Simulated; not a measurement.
Consider the redistribution: `[F][Al]([SH])[O][SiH3]` + `NC1=C[SiH2]O1` → `[NH2][Al]([SH])[O][SiH3]` + `FC1=C[SiH2]O1`.

Computed with an electronic-structure code on PBE0-D4/def2-TZVP structures; ΔE is electronic, products minus reactants. CBS: MP2 limit from def2 TZ/QZ plus the TZ coupled-cluster correction, frozen cores. Functionals use def2-TZVPP. B3LYP here is the variant with VWN-RPA as its local correlation; programs differ in this. One conformer a species, not always the lowest.

```tsv
level	ΔE (kcal/mol)	difference from CCSD(T)/CBS
PBE-D4	30.2	-2.0
B3LYP-D4	31.7	-0.5
r2SCANh-D4	31.4	-0.8
r2SCAN0-D4	31.9	-0.3
ωB97M-V	30.9	-1.3
r2SCANh	31.4	-0.8
LC-ωPBE	31.6	-0.6
CCSD/def2-SVP	33.0	0.8
MP2/def2-TZVPP	33.1	0.9
CCSD(T)/def2-TZVPP	31.3	-0.9
CCSD(T)/CBS	32.2	0
```

Largest T1 diagnostic among the species: 0.014.

Leaving LDA and LC-ωPBE aside and taking each functional with its dispersion term where it has one, the values, not all of them listed here, spread over 2.6 kcal/mol, from PBE-D4 to BHLYP-D4. From r2SCAN to r2SCAN0 (25 % exact exchange), in def2-TZVPP and without D4, ΔE moves by +0.9 kcal/mol.

CCSD(T)/CBS has its own doubt, a few kJ/mol and more with outer-core shells, so smaller differences from it don't rank the levels.

Wall times of runs on species here (8 to 11 atoms): PBE-D4/def2-TZVPP single point (4 runs), 1.4 to 2.9 s each; PBE0-D4/def2-TZVP vibrational analysis (4 runs), 74 s to 2.3 min each. They ran on 2 to 4 threads of various AMD EPYC and Arm Neoverse processors. The hosts were shared, and the program was a development build.
